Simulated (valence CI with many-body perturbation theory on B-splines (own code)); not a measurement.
## Mc99+: electric-dipole lines

Level of theory: relativistic CI+MBPT: six valence electrons over a frozen Dirac-Fock core [Ne], radial functions for each j: 9 s, 9 p, 8 d, 6 f, 3 g, 1 h, with the one-electron correlation potential Σ1, the two-electron term Σ2, the three-electron term Σ3, Breit, model QED; selected CI, second order for the rest, scaled by the run's own slope (own B-spline code, finite nucleus).

The last digits are not significant, and no measured levels were compared; by estimate large intervals hold to a few tenths of a per cent, small ones and those within an open d or f shell to about a per cent. Among the levels kept, up to 1800 cm⁻¹ of a level comes from second order outside the variational space, and about a tenth of that is noise between levels of different J, which matters for small intervals. The start configuration was taken from a lighter ion of the sequence.

Lines 1 to 50 of 193 in falling wavelength, among levels below 4393.1 eV, chosen from the strongest by gf and those to the six lowest levels. Wavelengths and rates use the calculated energies. Electric multipoles are in the length gauge with retardation, E1 and E2 with the static RPA response of the core. Weak lines are less certain than strong ones. Lines between different terms over intervals too small for the method are left out, as are lines whose strength nearly cancels. The highest levels of a list are the least certain.

Levels are named by their leading jj configuration (3d3/2^4 stands for four electrons in 3d with j = 3/2), which in mixed levels can hold well under half, so a name can repeat and another be missing. Letters in brackets count levels of one name in rising energy.

```tsv
λ vac (Å)	Upper	Lower	A (s⁻¹)	S (a.u.)
56.77	(3s 3p1/2^2 3p3/2^2 3d3/2) J=2 [a]	(3s^2 3p1/2 3p3/2^2 3d3/2) J=1 [d]	7.28e+08	3.29e-04
48.46	(3s 3p1/2^2 3p3/2^2 3d3/2) J=2 [a]	(3s^2 3p1/2 3p3/2^2 3d3/2) J=2 [c]	1.47e+09	4.13e-04
46.44	(3s 3p1/2^2 3p3/2^2 3d3/2) J=1 [b]	(3s^2 3p1/2 3p3/2^2 3d3/2) J=1 [d]	2.68e+09	3.98e-04
45.44	(3s 3p1/2^2 3p3/2^2 3d3/2) J=3 [a]	(3s^2 3p1/2 3p3/2^2 3d3/2) J=2 [c]	7.90e+09	2.56e-03
42.59	(3s 3p1/2^2 3p3/2^2 3d3/2) J=1 [b]	(3s^2 3p1/2 3p3/2^2 3d3/2) J=1 [c]	3.25e+09	3.72e-04
42.50	(3s 3p1/2^2 3p3/2^2 3d3/2) J=3 [a]	(3s^2 3p1/2 3p3/2^2 3d3/2) J=3 [b]	1.89e+09	5.02e-04
41.73	(3s 3p1/2^2 3p3/2^2 3d3/2) J=4	(3s^2 3p1/2 3p3/2^2 3d3/2) J=3 [b]	2.08e+10	6.70e-03
41.35	(3s 3p1/2^2 3p3/2^2 3d3/2) J=2 [b]	(3s^2 3p1/2 3p3/2^2 3d3/2) J=1 [d]	8.19e+09	1.43e-03
40.73	(3s 3p1/2^2 3p3/2^2 3d3/2) J=1 [b]	(3s^2 3p1/2 3p3/2^2 3d3/2) J=2 [c]	2.68e+09	2.68e-04
39.88	(3s 3p1/2^2 3p3/2^2 3d3/2) J=0	(3s^2 3p1/2 3p3/2^2 3d3/2) J=1 [c]	1.19e+10	3.72e-04
38.55	(3s 3p1/2^2 3p3/2^2 3d3/2) J=3 [a]	(3s^2 3p1/2 3p3/2^2 3d3/2) J=2 [b]	1.18e+09	2.33e-04
38.27	(3s 3p1/2^2 3p3/2^2 3d3/2) J=2 [b]	(3s^2 3p1/2 3p3/2^2 3d3/2) J=1 [c]	1.78e+10	2.47e-03
38.25	(3s 3p1/2^2 3p3/2^2 3d3/2) J=3 [b]	(3s^2 3p1/2 3p3/2^2 3d3/2) J=2 [c]	1.82e+09	3.52e-04
37.53	(3s^2 3p1/2 3p3/2 3d3/2^2) J=2 [a]	(3s^2 3p1/2 3p3/2^2 3d3/2) J=3 [b]	2.83e+09	3.70e-04
36.76	(3s 3p1/2^2 3p3/2^2 3d3/2) J=2 [b]	(3s^2 3p1/2 3p3/2^2 3d3/2) J=2 [c]	8.35e+09	1.02e-03
36.62	(3s 3p1/2^2 3p3/2^2 3d3/2) J=2 [c]	(3s^2 3p1/2 3p3/2^2 3d3/2) J=1 [d]	1.63e+10	1.97e-03
36.20	(3s 3p1/2^2 3p3/2^2 3d3/2) J=2 [a]	(3s^2 3p1/2 3p3/2^2 3d3/2) J=3 [a]	7.29e+09	8.54e-04
36.15	(3s 3p1/2^2 3p3/2^2 3d3/2) J=3 [b]	(3s^2 3p1/2 3p3/2^2 3d3/2) J=3 [b]	1.07e+10	1.74e-03
35.81	(3s 3p1/2^2 3p3/2^3) J=2	(3s^2 3p1/2 3p3/2^3) J=2	3.02e+10	3.42e-03
35.62	(3s 3p1/2^2 3p3/2^2 3d3/2) J=1 [a]	(3s^2 3p1/2 3p3/2^2 3d3/2) J=1 [b]	2.50e+10	1.68e-03
35.27	(3s 3p1/2^2 3p3/2^2 3d3/2) J=3 [a]	(3s^2 3p1/2 3p3/2^2 3d3/2) J=4	5.82e+09	8.82e-04
35.11	(3s 3p1/2^2 3p3/2^2 3d3/2) J=1 [b]	(3s^2 3p1/2 3p3/2^2 3d3/2) J=2 [b]	6.39e+09	4.09e-04
35.06	(3s 3p1/2^2 3p3/2^2 3d3/2) J=2 [a]	(3s^2 3p1/2 3p3/2^2 3d3/2) J=2 [a]	3.67e+10	3.90e-03
34.79	(3s 3p1/2^2 3p3/2^2 3d3/2) J=1 [d]	(3s^2 3p1/2 3p3/2^2 3d3/2) J=1 [c]	2.36e+10	1.47e-03
34.79	(3s 3p1/2^2 3p3/2^2 3d3/2) J=1 [a]	(3s^2 3p1/2 3p3/2^2 3d3/2) J=0	1.67e+10	1.04e-03
34.78	(3s^2 3p1/2 3p3/2 3d3/2^2) J=3	(3s^2 3p1/2 3p3/2^2 3d3/2) J=2 [c]	3.09e+09	4.49e-04
34.74	(3s 3p1/2^2 3p3/2^2 3d3/2) J=4	(3s^2 3p1/2 3p3/2^2 3d3/2) J=4	3.69e+10	6.87e-03
34.53	(3s 3p1/2^2 3p3/2^3) J=2	(3s^2 3p1/2 3p3/2^3) J=1	5.04e+10	5.12e-03
34.49	(3s 3p1/2^2 3p3/2^2 3d3/2) J=3 [a]	(3s^2 3p1/2 3p3/2^2 3d3/2) J=3 [a]	4.03e+10	5.72e-03
34.47	(3s 3p1/2^2 3p3/2^2 3d3/2) J=1 [a]	(3s^2 3p1/2 3p3/2^2 3d3/2) J=2 [a]	1.99e+10	1.21e-03
34.42	(3s^2 3p1/2 3p3/2 3d3/2^2) J=2 [a]	(3s^2 3p1/2 3p3/2^2 3d3/2) J=2 [b]	9.11e+09	9.16e-04
33.98	(3s 3p1/2^2 3p3/2^2 3d3/2) J=4	(3s^2 3p1/2 3p3/2^2 3d3/2) J=3 [a]	1.95e+10	3.40e-03
33.54	(3s 3p1/2^2 3p3/2^2 3d3/2) J=1 [d]	(3s^2 3p1/2 3p3/2^2 3d3/2) J=2 [c]	1.36e+10	7.58e-04
33.50	(3s^2 3p1/2 3p3/2^2 3d3/2) J=1 [a]	(3s^2 3p1/2 3p3/2^3) J=2	3.46e+10	1.93e-03
33.50	(3s 3p1/2^2 3p3/2^2 3d3/2) J=2 [a]	(3s^2 3p1/2 3p3/2^2 3d3/2) J=1 [a]	4.50e+10	4.17e-03
33.45	(3s 3p1/2^2 3p3/2^2 3d3/2) J=3 [a]	(3s^2 3p1/2 3p3/2^2 3d3/2) J=2 [a]	2.99e+10	3.87e-03
33.25	(3s 3p1/2^2 3p3/2^2 3d3/2) J=3 [b]	(3s^2 3p1/2 3p3/2^2 3d3/2) J=2 [b]	5.00e+09	6.35e-04
33.23	(3s 3p1/2^2 3p3/2^2 3d3/2) J=1 [c]	(3s^2 3p1/2 3p3/2^2 3d3/2) J=2 [b]	9.21e+10	5.00e-03
33.04	(3s^2 3p1/2 3p3/2 3d3/2^2) J=3	(3s^2 3p1/2 3p3/2^2 3d3/2) J=3 [b]	2.22e+10	2.76e-03
33.04	(3s^2 3p1/2 3p3/2 3d3/2^2) J=4	(3s^2 3p1/2 3p3/2^2 3d3/2) J=3 [b]	1.11e+10	1.77e-03
32.97	(3s 3p1/2^2 3p3/2^2 3d3/2) J=2 [c]	(3s^2 3p1/2 3p3/2^2 3d3/2) J=2 [c]	3.07e+10	2.72e-03
32.96	(3s 3p1/2^2 3p3/2^2 3d3/2) J=1 [a]	(3s^2 3p1/2 3p3/2^2 3d3/2) J=1 [a]	1.14e+10	6.06e-04
32.38	(3s^2 3p1/2 3p3/2^2 3d3/2) J=1 [a]	(3s^2 3p1/2 3p3/2^3) J=1	2.49e+10	1.25e-03
32.12	(3s 3p1/2^2 3p3/2^2 3d3/2) J=2 [b]	(3s^2 3p1/2 3p3/2^2 3d3/2) J=2 [b]	6.12e+10	5.00e-03
32.08	(3s^2 3p1/2 3p3/2^2 3d3/2) J=2 [a]	(3s^2 3p1/2 3p3/2^3) J=2	1.55e+10	1.27e-03
31.74	(3s 3p1/2^2 3p3/2^2 3d3/2) J=1 [b]	(3s^2 3p1/2 3p3/2^2 3d3/2) J=1 [b]	3.05e+10	1.44e-03
31.40	(3s 3p1/2^2 3p3/2^2 3d3/2) J=2 [c]	(3s^2 3p1/2 3p3/2^2 3d3/2) J=3 [b]	1.82e+10	1.39e-03
31.18	(3s^2 3p1/2 3p3/2 3d3/2^2) J=2 [a]	(3s^2 3p1/2 3p3/2^2 3d3/2) J=1 [b]	9.52e+09	7.12e-04
31.18	(3s^2 3p1/2 3p3/2^2 3d3/2) J=3 [a]	(3s^2 3p1/2 3p3/2^3) J=2	1.46e+10	1.53e-03
31.14	(3s^2 3p1/2 3p3/2 3d3/2^2) J=2 [a]	(3s^2 3p1/2 3p3/2^2 3d3/2) J=3 [a]	6.93e+10	5.16e-03
```

Run time: the calculation behind this needed 5.7 min (wall time) on one thread of Intel Xeon at 2.3 GHz. The host was shared with other jobs, which can slow a run.
